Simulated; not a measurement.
Coupled-cluster diagnostics for (F)2Al-O-SiH3 (AlSiOF₂H₃).

Geometry of the singlet (PBE0-D4/def2-SVP):

Cartesian coordinates in Å:
```
Al -0.665 1.226 -1.208
F -1.820 0.802 -2.304
F -0.125 2.783 -1.227
O -0.064 0.118 -0.115
Si 0.532 -0.981 0.965
H 0.473 -2.352 0.379
H -0.282 -0.946 2.216
H 1.951 -0.651 1.293
```

Correlated methods freeze 13 core orbitals.

Task: Estimate the CCSD(T) correlation energy, the shares of MP2 and (T), T1 and the reference's ⟨S²⟩ for: charge 0, singlet, own geometry in def2-TZVPP; and the rough time on 4 threads of Arm Neoverse N1 on a shared host.

Result: 
| state | basis | correlation (eV) | MP2 share (%) | (T) share (%) | T1 | ⟨S²⟩ (pure) | wall time |
| --- | --- | --- | --- | --- | --- | --- | --- |
| charge 0, singlet, own geometry | def2-TZVPP | -26.656 | 95.1 | 2.9 | 0.012 | 0.00 (0.00) | 2 min |
Customary marks for T1 are 0.02 (closed shells), 0.045 (open shells) and about 0.05 (3d metals). T1 stays under 0.02 throughout.
